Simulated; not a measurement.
The numbers below are computed, except where a source is named.
Q: Isoelectronic series with 33 electrons, each ion in its NIST ground configuration. Code: a radial shooting solver on a logarithmic mesh with Libxc functionals. Model: Dirac Kohn-Sham, PBEsol, spin-unpolarised, spherical densities, finite nucleus; open shells fill j = l - 1/2 first; Fermi nuclear charge, rms radius of each element as measured or else 0.836 A^(1/3) + 0.57 fm. Total energies (hartree) and orbital eigenvalues (eV):

| ion | configuration | E (hartree) | 4p3/2 | 4p1/2 |
|---|---|---|---|---|
| As | [Ar] 3d10 4s2 4p3 | -2259.32306 | -5.0472 | -5.3213 |
| Nb8+ | [Ar] 3d10 4s2 4p3 | -3799.83140 | -147.9831 | -150.8226 |
| In16+ | [Ar] 3d10 4s2 4p3 | -5783.31136 | -411.6510 | -421.2133 |
| La24+ | [Ar] 3d10 4s2 4p3 | -8227.8819 | -789.0841 | -812.5483 |
| Ta40+ | [Ar] 3d10 4s2 4p3 | -14611.4605 | -1885.507 | -1976.931 |
| Tl48+ | [Ar] 3d10 4s2 4p3 | -18630.8462 | -2607.418 | -2766.989 |
| Ac56+ | [Ar] 3d10 4s2 4p3 | -23279.5268 | -3448.051 | -3712.903 |
| Bk64+ | [Ar] 3d10 4s2 4p3 | -28644.5016 | -4410.146 | -4834.331 |
| Db72+ | [Ar] 3d10 4s2 4p3 | -34850.3053 | -5496.819 | -6159.944 |

Estimate the row of Tb32+ ([Ar] 3d10 4s2 4p3).

A: E (hartree) -11159.1767; 4p3/2 -1279.998; 4p1/2 -1328.788.

Cost: 10 timed runs behind this took 0.07 to 0.08 s of wall time each (median 0.07 s), on one thread (processor not recorded).
